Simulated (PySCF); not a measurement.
C7H7O, doublet, geometry from GFN2-xTB. Base run: CAMB3LYP/STO-3G (PySCF).

Geometry (Å):
```xyz
15

C     -2.8177    -0.3240    -0.2831
C     -1.3381    -0.1544    -0.1160
C     -0.4524    -0.5006    -1.1283
C      0.9109    -0.3380    -0.9905
C      1.4454     0.1881     0.1902
O      2.7947     0.3349     0.2949
C      0.5431     0.5197     1.1682
C     -0.8037     0.3722     1.0650
H     -3.0468    -1.3216    -0.6546
H     -3.2006     0.3987    -1.0041
H     -3.3375    -0.1751     0.6600
H     -0.8419    -0.9094    -2.0498
H      1.5980    -0.6088    -1.7777
H      3.0072     0.7057     1.1592
H     -1.4608     0.6534     1.8750
```
Charge 0, spin multiplicity 2.
Orbitals are unrestricted.
All else is at PySCF's defaults.

The base run was repeated with changes; each row names its change, and settings that it needs were set with it.

```csv
change,E (Eh),HOMO (eV),dipole (D),<S^2>,core-seconds (rough),outcome
base,-341.51763,-5.07,0.95,0.764,30,converged
functional = m062x,-341.72629,-5.05,1.03,0.765,20,converged
functional = tpss,-341.85624,-2.77,0.97,0.759,30,converged
functional = pbe,-341.30721,-2.65,0.95,0.757,20,converged
functional = wb97x,-341.68983,-6.02,0.97,0.769,30,converged
"functional = lda,vwn",-338.68638,-2.58,0.89,0.757,10,converged
"functional = pw91,pw91",-341.58845,-2.73,0.95,0.757,20,converged
functional = mn12l,-340.50396,-2.85,1.06,0.767,20,converged
functional = b3lyp; dispersion = d3bj,-341.74190,-3.67,0.94,0.760,20,converged
functional = m06,-341.40008,-3.90,1.11,0.765,20,converged
functional = r2scan,-341.58225,-2.88,0.98,0.765,30,converged
functional = wb97x_v,-,-,-,-,-,cut at the time limit
functional = blyp; dispersion = d3bj,-341.56535,-2.53,0.95,0.756,20,converged
```

Absolute energies of different levels of theory aren't comparable as measures of quality.

Open shells are given as the SCF converged; they aren't shown to be the lowest states, and a large step between rows can be another state.
